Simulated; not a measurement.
Numerical settings for the plutonium ion Pu+, [Rn] 5f6 7s1. Calculated with a radial shooting solver on a logarithmic mesh with Libxc functionals: Dirac Kohn-Sham, PBE, spin-unpolarised, spherical densities, point nucleus; open shells fill j = l - 1/2 first. The defaults (mesh step 0.008 in ln r, mesh end at 40 bohr or more with all orbitals vanishing there, Anderson mixing 0.5 over 9 steps, residual threshold near 1e-9 with the energy settled to 1e-9 hartree or 1e-11 of itself, here a cap of 54 iterations) give E = -29691.911 hartree and 5f5/2 at -8.198 eV in 14 iterations. Run on one thread of a shared host, so times are rough (Arm Neoverse N1): 0.29 s of CPU time, 0.29 s wall, 14 iterations on 2686 mesh points. Changes against that run (0 stands for a change within the tolerance of the run):

setting	iterations	converged	E (mhartree)	e(5f5/2) (meV)	CPU (s)
mesh step in ln r 0.03	14	yes	+0.0281	0	0.1
mesh step in ln r 0.08	2	no	diverged	-	0.08
mesh step in ln r 0.02	14	yes	+0.00255	0	0.13
residual threshold 0.001	10	yes	0	+1.12	0.24
residual threshold 0.1	10	yes	0	+1.12	0.24
mixing 2.5	20	yes	0	0	0.38
linear mixing, mixing 0.05	54	no	+3.73	-312	0.87
linear mixing, mixing 0.5	30	yes	0	0	0.46
mixing history 2	25	yes	0	0	0.4
iteration cap 5	5	no	+42.1	+1.81e+03	0.12

No run marked as converged misses the energy by more than 1 mhartree. A mesh that ends early acts as a hard wall.
